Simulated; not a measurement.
**Molecular dynamics of H₅NO₂Si₂**

input.yaml

```yaml
crystal:
  periodic: [false, false, false]
  atoms:
    - { symbol: O, position_ang: [-1.336706, -0.863966, -1.198706] }
    - { symbol: Si, position_ang: [0.260485, -1.044949, -0.591538] }
    - { symbol: O, position_ang: [0.004003, -2.519655, 0.264846] }
    - { symbol: "N", position_ang: [0.453821, 0.274192, 0.595589] }
    - { symbol: Si, position_ang: [-0.196253, 1.885978, 0.729398] }
    - { symbol: H, position_ang: [-1.340546, 0.04838, -1.66328] }
    - { symbol: H, position_ang: [0.936604, -2.832103, 0.547926] }
    - { symbol: H, position_ang: [1.286543, 0.124461, 1.221556] }
    - { symbol: H, position_ang: [0.943356, 2.80085, 0.617234] }
    - { symbol: H, position_ang: [-0.928207, 2.075812, -0.520125] }
basis:
  gaussian: { orbitals: STO-3G }
hamiltonian:
  xc: b3lyp
  dispersion: d4
md:
  timestep: 1.0
  n_steps: 310
  ensemble: nvt_nose_hoover
  temperature: 1000.0
  initial_velocities: maxwell_boltzmann
  seed: 870277
```

Command:

```bash
$ dft run input.yaml --threads 1 --pin off --max-ram 2048MiB --backend cpu --events-out ev --progress --plain --runs-dir out
```

It starts from a relaxed structure.

Output, in part (step lines, the closing report, with atoms numbered from 0):

```
md step     0: t =     0.00 fs  T =  1000.0 K  F+E_penalty+E_count = -21160.05129917 eV  E_kin = 1.034080 eV  conserved = -21159.01721918 eV  (27 SCF iters)
[... lines left out ...]
Total energy: -21159.13154148 eV, -777.5837419747 hartree
Atom 0 at    -1.314216    -0.504588    -1.181446 Å, force    -0.254569    -0.275921     0.102068 eV/Å
Atom 1 at     0.233914    -1.065165    -0.682394 Å, force     1.432485     0.371993    -0.961773 eV/Å
Atom 2 at     0.128004    -2.269940     0.539213 Å, force    -0.609881    -0.171811     1.124746 eV/Å
Atom 3 at     0.547694     0.232849     0.498681 Å, force     1.146700    -2.991261    -1.201618 eV/Å
Atom 4 at    -0.270904     1.642081     0.702304 Å, force    -1.782806     2.868063    -0.435646 eV/Å
Atom 5 at    -1.441307    -1.055697    -2.035876 Å, force    -0.491397     0.214224    -0.074688 eV/Å
Atom 6 at     0.406051    -3.200682     0.234588 Å, force     0.086071     0.268831    -0.612780 eV/Å
Atom 7 at     1.157907    -0.301450     1.132452 Å, force     0.348704     0.359298     1.779583 eV/Å
Atom 8 at     0.140939     2.802902     1.493400 Å, force     0.769081    -0.516713     0.508323 eV/Å
Atom 9 at    -0.175164     2.238024    -0.617005 Å, force    -0.644387    -0.126703    -0.228216 eV/Å
Dipole moment:     0.215917    -0.224893    -0.037732 e Å
```

The steps, from the saved trajectory:

```json
{"time (fs)": "0.0", "T (K)": "1000", "potential energy less start (eV)": "0.000", "conserved less start (meV/atom)": "0.00"}
{"time (fs)": "10.0", "T (K)": "393", "potential energy less start (eV)": "0.645", "conserved less start (meV/atom)": "1.51"}
{"time (fs)": "20.0", "T (K)": "542", "potential energy less start (eV)": "0.489", "conserved less start (meV/atom)": "0.65"}
{"time (fs)": "30.0", "T (K)": "414", "potential energy less start (eV)": "0.639", "conserved less start (meV/atom)": "1.35"}
{"time (fs)": "40.0", "T (K)": "675", "potential energy less start (eV)": "0.379", "conserved less start (meV/atom)": "0.42"}
{"time (fs)": "50.0", "T (K)": "385", "potential energy less start (eV)": "0.710", "conserved less start (meV/atom)": "1.35"}
{"time (fs)": "60.0", "T (K)": "630", "potential energy less start (eV)": "0.483", "conserved less start (meV/atom)": "0.75"}
{"time (fs)": "70.0", "T (K)": "574", "potential energy less start (eV)": "0.569", "conserved less start (meV/atom)": "0.73"}
{"time (fs)": "80.0", "T (K)": "309", "potential energy less start (eV)": "0.890", "conserved less start (meV/atom)": "1.24"}
{"time (fs)": "90.0", "T (K)": "575", "potential energy less start (eV)": "0.652", "conserved less start (meV/atom)": "0.86"}
{"time (fs)": "100.0", "T (K)": "593", "potential energy less start (eV)": "0.695", "conserved less start (meV/atom)": "1.63"}
{"time (fs)": "110.0", "T (K)": "630", "potential energy less start (eV)": "0.688", "conserved less start (meV/atom)": "0.27"}
{"time (fs)": "120.0", "T (K)": "587", "potential energy less start (eV)": "0.805", "conserved less start (meV/atom)": "1.78"}
{"time (fs)": "130.0", "T (K)": "778", "potential energy less start (eV)": "0.647", "conserved less start (meV/atom)": "0.97"}
{"time (fs)": "140.0", "T (K)": "371", "potential energy less start (eV)": "1.130", "conserved less start (meV/atom)": "2.14"}
{"time (fs)": "150.0", "T (K)": "1015", "potential energy less start (eV)": "0.497", "conserved less start (meV/atom)": "0.69"}
{"time (fs)": "160.0", "T (K)": "877", "potential energy less start (eV)": "0.689", "conserved less start (meV/atom)": "1.82"}
{"time (fs)": "170.0", "T (K)": "841", "potential energy less start (eV)": "0.759", "conserved less start (meV/atom)": "1.53"}
{"time (fs)": "180.0", "T (K)": "772", "potential energy less start (eV)": "0.867", "conserved less start (meV/atom)": "1.51"}
{"time (fs)": "190.0", "T (K)": "1170", "potential energy less start (eV)": "0.484", "conserved less start (meV/atom)": "1.21"}
{"time (fs)": "200.0", "T (K)": "842", "potential energy less start (eV)": "0.857", "conserved less start (meV/atom)": "1.83"}
{"time (fs)": "210.0", "T (K)": "1022", "potential energy less start (eV)": "0.698", "conserved less start (meV/atom)": "1.68"}
{"time (fs)": "220.0", "T (K)": "776", "potential energy less start (eV)": "0.970", "conserved less start (meV/atom)": "1.18"}
{"time (fs)": "230.0", "T (K)": "781", "potential energy less start (eV)": "0.995", "conserved less start (meV/atom)": "2.07"}
{"time (fs)": "240.0", "T (K)": "731", "potential energy less start (eV)": "1.065", "conserved less start (meV/atom)": "0.91"}
{"time (fs)": "250.0", "T (K)": "882", "potential energy less start (eV)": "0.946", "conserved less start (meV/atom)": "2.08"}
{"time (fs)": "260.0", "T (K)": "662", "potential energy less start (eV)": "1.210", "conserved less start (meV/atom)": "2.16"}
{"time (fs)": "270.0", "T (K)": "954", "potential energy less start (eV)": "0.926", "conserved less start (meV/atom)": "0.69"}
{"time (fs)": "280.0", "T (K)": "942", "potential energy less start (eV)": "1.001", "conserved less start (meV/atom)": "2.53"}
{"time (fs)": "290.0", "T (K)": "1040", "potential energy less start (eV)": "0.937", "conserved less start (meV/atom)": "1.64"}
{"time (fs)": "300.0", "T (K)": "1138", "potential energy less start (eV)": "0.891", "conserved less start (meV/atom)": "2.38"}
{"time (fs)": "310.0", "T (K)": "1139", "potential energy less start (eV)": "0.920", "conserved less start (meV/atom)": "0.97"}
```

All steps were run. The conserved energy stayed within 3.5 meV per atom of its start (net change 0.97 meV per atom), so the integration is sound. The mean temperature of the second half is 11 % below the set value. A run of 0.31 ps of so small a system gives no equilibrium averages. Limits of this set-up: minimal basis.

The same pairs are bonded in the first frame and the last. Pairs count as bonded within 1.25 times the sum of covalent radii (0.12 Å more for H–H).

Last frame:

```xyz
10
Properties=species:S:1:pos:R:3
O -1.314 -0.505 -1.181
Si 0.234 -1.065 -0.682
O 0.128 -2.270 0.539
N 0.548 0.233 0.499
Si -0.271 1.642 0.702
H -1.441 -1.056 -2.036
H 0.406 -3.201 0.235
H 1.158 -0.301 1.133
H 0.141 2.803 1.493
H -0.175 2.238 -0.617
```

Run time: 9.8 min on 1 thread of Arm Neoverse V2, on a shared host, peak memory 0.1 GiB.
